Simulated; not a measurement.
Reaction (formal exchange of groups at a B–C bond): `CB1C[SiH2]1` + `C/C(Br)=C\F` → `BrB1C[SiH2]1` + `CC(C)=CF`

Computed with an electronic-structure code on PBE0-D4/def2-TZVP structures; ΔE is electronic, products minus reactants. CCSD(T)/CBS is the MP2 limit (def2-TZVPP, def2-QZVPP) plus CCSD(T) − MP2 in def2-TZVPP, frozen cores. For Br outer-core shells are correlated without core-valence functions, which leaves a few kJ/mol of doubt a bond. Scalar relativity is left out up to krypton.

| species | CCSD(T)/CBS(def2) energy (Eh) |
| --- | --- |
| `CB1C[SiH2]1` | -394.13392 |
| `C/C(Br)=C\F` | -2789.64458 |
| `BrB1C[SiH2]1` | -2927.62200 |
| `CC(C)=CF` | -256.19448 |

(1) Work out ΔE.

Largest T1 diagnostic among the species: 0.013.

Results:

(1) ΔE = (-2927.62200) + (-256.19448) − (-394.13392) − (-2789.64458) = -0.03798 Eh = -99.7 kJ/mol.

In def2-TZVPP, CCSD(T) changes the Hartree–Fock value by +9.2 kJ/mol (the triples alone add +1.7 kJ/mol) and MP2 changes it by +7.9 kJ/mol. From PBE to PBE0 (25 % exact exchange), in def2-TZVPP and without D4, ΔE moves by −5.2 kJ/mol.

Wall-clock times of runs on species here (8 to 12 atoms): PBE0-D4/def2-TZVPP single point (4 runs), 1.8 to 3.7 s each; PBE0-D4/def2-TZVP vibrational analysis (3 runs), 2.4 to 2.9 min each. They ran on 2 to 4 threads of various Arm Neoverse and Intel Xeon processors (where recorded). Some hosts were shared, and the program was a development build.
